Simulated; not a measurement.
Neutral thorium, configuration [Rn] 6d2 7s2. All-electron calculation, scalar-relativistic Kohn-Sham, SCAN, spin-unpolarised, spherical densities, finite nucleus; meta-GGA in the generalised Kohn-Sham scheme; Fermi nuclear charge, rms radius 5.7848 fm. Program: a radial shooting solver on a logarithmic mesh with Libxc functionals.

Radial electron density D(r) = 4 pi r^2 rho(r):

r (bohr),D(r) (e/bohr)
0.003227,76.79
0.004444,99.63
0.00612,119.3
0.008428,128.9
0.01161,124.9
0.01598,114.9
0.02201,119.2
0.03007,148.1
0.04141,175.1
0.05703,159.7
0.07853,138.7
0.1082,163.1
0.1489,150.5
0.2051,102.0
0.2825,117.8
0.3859,94.62
0.5314,45.56
0.7318,34.80
1.008,19.87
1.388,10.16
1.911,6.130
2.632,2.807
3.625,1.337
4.952,0.5513
6.819,0.1100
9.391,0.007718
12.93,0.0001630

D(r) has 4 maxima, at r = 0.00898, 0.0438, 0.122, 0.304 bohr, and minima at 0.0179, 0.0773, 0.215 bohr, inside which lie 1.85, 10.88, 30.00 electrons.

Run time: the run behind this took 0.19 s of wall time on one thread (processor not recorded).
